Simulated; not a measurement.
A set of 12 reactions (atomization), with CCSD(T)/CBS values in kJ/mol:

| reaction | ΔE |
| --- | --- |
| `CC` → 2 C• + 6 H• | 2977.7 |
| `CBNBN` → 2 B• + C• + 8 H• + 2 N• | 5061.6 |
| `C[Si](F)([SiH3])S` → C• + F• + 7 H• + S• + 2 Si• | 4122.8 |
| `[NH2][Ge][OH]` → Ge• + 3 H• + N• + O• | 2041.1 |
| `O=CN1CO[SiH2]1` → 2 C• + 5 H• + N• + 2 O• + Si• | 4439.1 |
| `F[C@H]1[C@H](F)[C@H]1F` → 3 C• + 3 F• + 3 H• | 3614.0 |
| `CC(C)(C)[N]([GeH3])C(C)(C)C` → 8 C• + Ge• + 21 H• + N• | 11797.4 |
| `C=[CH][Ge]([CH]=C)([CH]=C)[CH]=C` → 8 C• + Ge• + 12 H• | 8724.6 |
| `P[SiH2][SeH]` → 5 H• + P• + Se• + Si• | 2195.8 |
| `CC#[C][GeH3]` → 3 C• + Ge• + 6 H• | 3732.2 |
| `[BH2-]1[OH+][BH2-][OH+]1` → 2 B• + 6 H• + 2 O• | 3676.7 |
| `C[O][Sn][NH2]` → C• + 5 H• + N• + O• + Sn• | 3136.2 |

Calculated with an electronic-structure code (gas phase, PBE0-D4/def2-TZVP geometries, no zero-point term in ΔE). CBS: MP2 limit from def2 TZ/QZ plus the TZ coupled-cluster correction, frozen cores. Small cases extrapolate CCSD(T) itself. DFT in def2-TZVPP. Open shells (•) are unrestricted, without spin–orbit coupling. Spin–orbit coupling would lower the free atoms: a little for B, C, F, O, S, Si; clearly for Ge, Se; strongly for Sn. def2 core potentials past Kr. Bonds to Ge, Se, Sn are less sure, by a few kJ/mol each and by 10 to 20 or more in all where they break to atoms, as the def2 sets lack core-valence functions. Scalar relativity is left out up to krypton. One conformer a species, not always the lowest.

Problem. Give the mean, mean absolute and largest difference (level minus CCSD(T)/CBS, kJ/mol) for: r2SCAN-D4, PBE0-D4, ωB97M-V, B2PLYP, PBE, PBE0, HF/def2-TZVPP, CCSD(T)/def2-TZVPP, HF/def2-QZVPP, MP2/def2-QZVPP, SCS-MP2/def2-QZVPP, HF/CBS(def2), MP2/CBS(def2), CCSD/CBS(def2). (An estimate is asked.)

Solution. The calculation gave: 
| level | mean | mean absolute | largest |
| --- | --- | --- | --- |
| r2SCAN-D4 | 6.5 | 16.5 | 36.5 |
| PBE0-D4 | 8.5 | 32.6 | 68.1 |
| ωB97M-V | 10.5 | 16.0 | 55.0 |
| B2PLYP | -49.1 | 49.1 | -158.1 |
| PBE | 61.3 | 70.3 | 165.0 |
| PBE0 | -14.6 | 30.9 | -58.1 |
| HF/def2-TZVPP | -1261.8 | 1261.8 | -3071.4 |
| CCSD(T)/def2-TZVPP | -113.7 | 113.7 | -243.1 |
| HF/def2-QZVPP | -1256.7 | 1256.7 | -3064.2 |
| MP2/def2-QZVPP | 16.2 | 33.5 | 90.8 |
| SCS-MP2/def2-QZVPP | 9.8 | 17.4 | 49.0 |
| HF/CBS(def2) | -1255.9 | 1255.9 | -3062.8 |
| MP2/CBS(def2) | 63.0 | 67.5 | 131.9 |
| CCSD/CBS(def2) | -68.8 | 68.8 | -153.7 |

The largest T1 diagnostic in the set is 0.017, for `C[O][Sn][NH2]` (customary mark 0.02).

CCSD(T)/CBS is a level of theory with its own doubt, and the functionals carry their triple-zeta basis error, so these figures describe this set and don't rank the functionals.

Wall times of runs on species here (6 to 31 atoms): PBE0-D4/def2-TZVPP single point (12 runs), 0.65 to 4.5 s each on 2 to 11 threads, plus one NVIDIA H100 GPU for 2 of the runs; B97M-V/def2-TZVPP single point (9 runs), 1.8 to 14 s each on 2 to 11 threads, plus one NVIDIA H100 GPU for 2 of the runs; wB97M-V/def2-TZVPP single point (12 runs), 3.7 to 17 s each on 2 to 11 threads, plus one NVIDIA H100 GPU for 2 of the runs; MP2/def2-QZVPP single point (11 runs), 5.5 to 25 s each on 2 to 11 threads, plus one NVIDIA H100 GPU for 2 of the runs; PBE0-D4/def2-TZVP vibrational analysis (7 runs), 20 s to 2.9 min each on 2 to 4 threads; CCSD(T)/def2-QZVPP single point, 4.8 min on 2 threads. They ran on various AMD EPYC and Arm Neoverse processors (where recorded). Some hosts and some GPUs were shared, so the times are rough. The program was a development build.
